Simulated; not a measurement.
# A relaxation, step by step

C2H8MgO, singlet, PBE0-D4/def2-TZVP. Settings:

```yaml
hamiltonian: {xc: pbe0, dispersion: d4}
relax: {f_tol: 0.005, max_steps: 200}
```

Start, a step off a saddle point along its unstable mode:

```json
{"atom": "Mg1", "x (Å)": "-0.1586", "y (Å)": "-0.1699", "z (Å)": "-0.2442"}
{"atom": "C2", "x (Å)": "0.7723", "y (Å)": "0.7931", "z (Å)": "1.4246"}
{"atom": "C3", "x (Å)": "-0.5781", "y (Å)": "-2.0598", "z (Å)": "-1.0500"}
{"atom": "H4", "x (Å)": "-0.0566", "y (Å)": "1.8564", "z (Å)": "0.0290"}
{"atom": "O5", "x (Å)": "-0.5876", "y (Å)": "1.7946", "z (Å)": "-0.7472"}
{"atom": "H6", "x (Å)": "1.8137", "y (Å)": "0.4425", "z (Å)": "1.4407"}
{"atom": "H7", "x (Å)": "0.8295", "y (Å)": "1.8624", "z (Å)": "1.7368"}
{"atom": "H8", "x (Å)": "0.2565", "y (Å)": "0.2950", "z (Å)": "2.2570"}
{"atom": "H9", "x (Å)": "-0.8187", "y (Å)": "-2.0775", "z (Å)": "-2.1183"}
{"atom": "H10", "x (Å)": "-1.4138", "y (Å)": "-2.5458", "z (Å)": "-0.5262"}
{"atom": "H11", "x (Å)": "0.2916", "y (Å)": "-2.7170", "z (Å)": "-0.9075"}
{"atom": "H12", "x (Å)": "-0.3504", "y (Å)": "2.5260", "z (Å)": "-1.2947"}
```

| step | energy less the last (meV) | largest force component (eV/Å) |
| --- | --- | --- |
| 1 | 269.9 | 2.228 |
| 4 | 93.4 | 0.510 |
| 7 | 31.8 | 0.270 |
| 10 | 10.2 | 0.253 |
| 13 (rejected trial) | 91.0 | 1.708 |
| 16 | 5.4 | 0.017 |
| 19 | 4.9 | 0.024 |
| 22 | 4.3 | 0.032 |
| 25 | 3.5 | 0.020 |
| 28 | 3.3 | 0.005 |
| 31 | 2.7 | 0.025 |
| 34 (rejected trial) | 3.5 | 0.148 |
| 37 | 2.3 | 0.013 |
| 40 | 1.9 | 0.034 |
| 43 | 1.4 | 0.070 |
| 46 | 0.7 | 0.074 |
| 49 (rejected trial) | 0.5 | 0.111 |
| 50 | 0.0 | 0.003 |

Step 31, positions (Å) and forces (eV/Å):

```tsv
atom	x	y	z	Fx	Fy	Fz
Mg1	0.084	-0.227	0.151	0.000	0.000	-0.001
C2	1.001	0.620	1.849	0.002	-0.005	0.004
C3	-0.582	-1.783	-1.106	-0.018	-0.002	0.001
H4	-0.401	2.392	-0.675	-0.001	-0.011	-0.001
O5	-0.531	1.477	-0.938	0.001	0.013	0.002
H6	2.096	0.597	1.782	-0.006	0.002	0.001
H7	0.726	1.668	2.021	0.000	-0.001	0.002
H8	0.741	0.082	2.769	0.004	0.004	-0.006
H9	-0.337	-1.612	-2.163	-0.002	-0.005	0.008
H10	-1.671	-1.919	-1.060	0.025	0.001	-0.004
H11	-0.142	-2.751	-0.843	-0.006	0.005	-0.003
H12	-0.983	1.457	-1.786	0.001	-0.002	0.000
```

Last step (50):

Mg1  (0.069, -0.239, 0.164)
C2  (0.999, 0.622, 1.848)
C3  (-0.618, -1.786, -1.091)
H4  (-0.325, 2.384, -0.696)
O5  (-0.501, 1.472, -0.941)
H6  (2.012, 0.981, 1.625)
H7  (0.448, 1.483, 2.247)
H8  (1.102, -0.086, 2.677)
H9  (-0.178, -1.741, -2.096)
H10  (-1.707, -1.764, -1.231)
H11  (-0.381, -2.782, -0.700)
H12  (-0.918, 1.456, -1.806)
(Å)

Hardware: 4 CPU threads of an Intel Xeon Platinum 8375C, shared host. Wall time about 82 s.
